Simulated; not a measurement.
Results of the Gaussian-basis code of the program.

A structure relaxed at PBE0-D4/def2-TZVP, charge 0, multiplicity 1:

| atom | x (Å) | y (Å) | z (Å) |
| --- | --- | --- | --- |
| C1 | -1.366 | 1.610 | -0.497 |
| C2 | -0.538 | 0.606 | -0.186 |
| N3 | -0.912 | -0.639 | 0.299 |
| Al4 | 0.472 | -1.710 | 0.597 |
| C5 | 1.692 | -0.299 | -0.009 |
| O6 | 0.803 | 0.777 | -0.342 |
| H7 | -2.434 | 1.497 | -0.381 |
| H8 | -0.969 | 2.543 | -0.869 |
| H9 | -1.908 | -0.735 | 0.404 |
| H10 | 0.479 | -3.188 | 1.141 |
| H11 | 2.283 | -0.534 | -0.901 |
| H12 | 2.398 | 0.071 | 0.743 |

Problem. Give its formula and SMILES.

Solution. C3H6AlNO, `C=C1[NH][AlH][CH2]O1`.

Problem. Point group (tolerance 0.08 Å, 0.16 Å for H)?

Solution. Cs.

Problem. Summarise the bond lengths by kind.

Solution. 1 × C–C 1.338 Å; 4 × C–H 1.079 to 1.096 Å; 1 × C–N 1.388 Å; 2 × C–O 1.361 to 1.435 Å; 1 × Al–N 1.776 Å; 1 × H–N 1.006 Å; 1 × Al–C 1.961 Å; 1 × Al–H 1.575 Å.

Wall-clock times of runs on this molecule (12 atoms): PBE0-D4/def2-TZVP relaxation, 51 s; PBE0-D4/def2-TZVP vibrational analysis, 4 min. They ran on 4 threads of Arm Neoverse V2. The hosts were shared with other jobs. The program was a development build.
